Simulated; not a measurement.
Kinetic energies: the exact non-interacting value of the Kohn-Sham orbitals and orbital-free approximations, as 100 (|E| - |E exact|)/|E exact|, negative where the magnitude is too small. Species: P3+ [Ne] 3s2; No [Rn] 5f14 7s2; F2+ [He] 2s2 2p3. Method: non-relativistic Kohn-Sham, PBE, spin-polarised, spherical densities, point nucleus; computed with a radial shooting solver on a logarithmic mesh with Libxc functionals. Every spin shell is full or empty, so the densities are truly spherical. Functionals are evaluated on that one density, not self-consistently.

functional           P3+       No      F2+
exact (hartree)  338.490  32788.6  97.5520
Thomas-Fermi       -7.43    -4.26    -8.76
von Weizsacker    -37.46   -67.39   -23.08
TF + vW/9          -0.48    -0.63    -0.21
TF + vW/5          +5.08    +2.27    +6.63
APBEK              +0.32    +0.06    +0.21
revAPBEK           +0.70    +0.18    +0.80
Perdew 92          -0.47    -0.63    -0.19
Pearson            -1.64    -0.76    -2.86
LKT               +31.81   +14.53   +42.22
PG1               +25.85   +11.30   +35.56
Ernzerhof          +0.19    -0.45    +1.14

Cost: 3 timed runs behind this took 0.2 to 0.73 s of wall time each, on one thread (processor not recorded).
